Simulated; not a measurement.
An input meant for CdMeCl (CH3CdCl) (charge 0, singlet; atoms displaced at random, 0.08 Å in each coordinate).

```yaml
crystal:
  periodic: [false, false, false]
  atoms:
    - {symbol: Cd, position_ang: [0.071979, -0.020616, -1.194964]}
    - {symbol: C, position_ang: [0.079686, 0.062267, 0.895177]}
    - {symbol: H, position_ang: [-0.545811, 0.768104, 1.312170]}
    - {symbol: H, position_ang: [1.043333, -0.007992, 1.189412]}
    - {symbol: H, position_ang: [-0.508768, -0.919755, 1.399667]}
    - {symbol: Cl, position_ang: [0.028217, 0.061891, -3.339220]}
basis:
  gaussian: {orbitals: def2-TZVP, final_grid: {core_spheres: 1, valence_spheres: 1, degree: 3}}
hamiltonian: {xc: {name: PBE}}
```

```sh
$ dft run in.yaml --threads 4 --pin off --events-out ev --progress --plain --max-ram 3916MiB
```

It prints (some lines left out):

```
Functional definition: PBE
937 factors; their error is unknown
mean field evaluation 1: about -18155.6768 eV, gradient 7.5e1 eV
mean field evaluation 2: about -18122.8478 eV, gradient 1.2e2 eV
mean field evaluation 4: about -18168.0671 eV, gradient 1.3e1 eV
mean field evaluation 8: about -18168.4289 eV, gradient 8.4e-2 eV
mean field evaluation 16: about -18311.3416 eV, gradient 1.8e2 eV
mean field evaluation 32: about -18489.6888 eV, gradient 4.4e-2 eV
a density is far from that of the atoms, so the factors are made again for it
1185 factors; integrals over basis functions are off by at most 1.7e-4 eV
mean field evaluation 64: about -18141.2765 eV, gradient 2.9e2 eV
mean field -18489.66760560 eV, -679.4827517589 hartree, gradient 2.5e-5 eV, S^2 0.000000; 0 other end points of the search recorded, 0 dependent functions left out
reference -18489.66787791 eV, -679.4827617663 hartree; 23, 23 occupied and 103, 103 virtual orbitals, 1185 factors
Total energy: -18489.66787791 eV, -679.4827617663 hartree
```

In this input the integration grid is far too coarse. The calculation finished and met its thresholds. The result belongs to that input, not to the species as meant.

In the def2 sets Cd takes a core potential; there is no spin–orbit coupling.

Time and hardware: the calculation behind this (6 atoms in its input) took 2.5 s on 4 threads of Intel Xeon Platinum 8488C. The host was shared, and the program was a development build.
